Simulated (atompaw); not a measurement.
## Plane-wave convergence, PAW (atompaw) potential for Fr (Z = 87)

| Quantity | Value |
| --- | --- |
| Element | Fr |
| Generator | atompaw 4.2.0.5 |
| Type | PAW |
| Functional | PBE |
| Relativity | scalar-relativistic |
| Frozen core | [Xe] 4f14 5d10 |
| Valence charge | 9 |
| Reference configuration | 6s2 6p6 6d0 7s0 7p1 |
| Partial waves | 6s (bound); 7s (bound, empty); 6p (bound); 7p (bound); 6d (bound, empty); 6d channel at 2.55 Ry |
| Local potential | bessel scheme, radius 2.05 bohr |
| Core correction | smooth core density matched at 2.10 bohr |
| Augmentation charge | sinc compensation charge, radius 2.30 bohr; PAW radius 3.00 bohr; waves and projectors: bloechl |

The pseudo-atom Hamiltonian at the reference potential is diagonalised in spherical Bessel functions j_l(qr) that vanish at 20 bohr, with q² up to the cutoff. All-electron valence levels (Ry): 6s -2.2005, 7s -0.2156, 6p -1.0026, 7p -0.0935, 6d -0.0744.

Question: How do the lowest levels (Ry) of each channel move with the cutoff, and are there ghosts?

Answer:

```json
{"cutoff (Ry)": "8", "s #1": "-2.2002", "s #2": "-0.2154", "s #3": "-0.0297", "p #1": "-0.9993", "p #2": "-0.0930", "p #3": "0.0312", "d #1": "-0.0742", "f #1": "0.0417", "Σ f·Δε (mRy)": "20.8"}
{"cutoff (Ry)": "10", "s #1": "-2.2003", "s #2": "-0.2155", "s #3": "-0.0297", "p #1": "-1.0021", "p #2": "-0.0931", "p #3": "0.0310", "d #1": "-0.0742", "f #1": "0.0417", "Σ f·Δε (mRy)": "3.3"}
{"cutoff (Ry)": "12", "s #1": "-2.2003", "s #2": "-0.2156", "s #3": "-0.0298", "p #1": "-1.0025", "p #2": "-0.0932", "p #3": "0.0310", "d #1": "-0.0742", "f #1": "0.0417", "Σ f·Δε (mRy)": "1.0"}
{"cutoff (Ry)": "15", "s #1": "-2.2004", "s #2": "-0.2156", "s #3": "-0.0298", "p #1": "-1.0025", "p #2": "-0.0932", "p #3": "0.0310", "d #1": "-0.0742", "f #1": "0.0417", "Σ f·Δε (mRy)": "0.7"}
{"cutoff (Ry)": "18", "s #1": "-2.2005", "s #2": "-0.2156", "s #3": "-0.0298", "p #1": "-1.0025", "p #2": "-0.0932", "p #3": "0.0310", "d #1": "-0.0742", "f #1": "0.0417", "Σ f·Δε (mRy)": "0.3"}
{"cutoff (Ry)": "400", "s #1": "-2.2005", "s #2": "-0.2156", "s #3": "-0.0298", "p #1": "-1.0026", "p #2": "-0.0932", "p #3": "0.0310", "d #1": "-0.0743", "f #1": "0.0417", "Σ f·Δε (mRy)": "0.0"}
```

Result: no extra level below or beside the all-electron valence levels (s, p, d, f tested); 10 mRy is reached at 10 Ry and 1 mRy at 12 Ry.

Timing: the atompaw run behind this took 81 s (wall time) on one thread (processor not recorded).
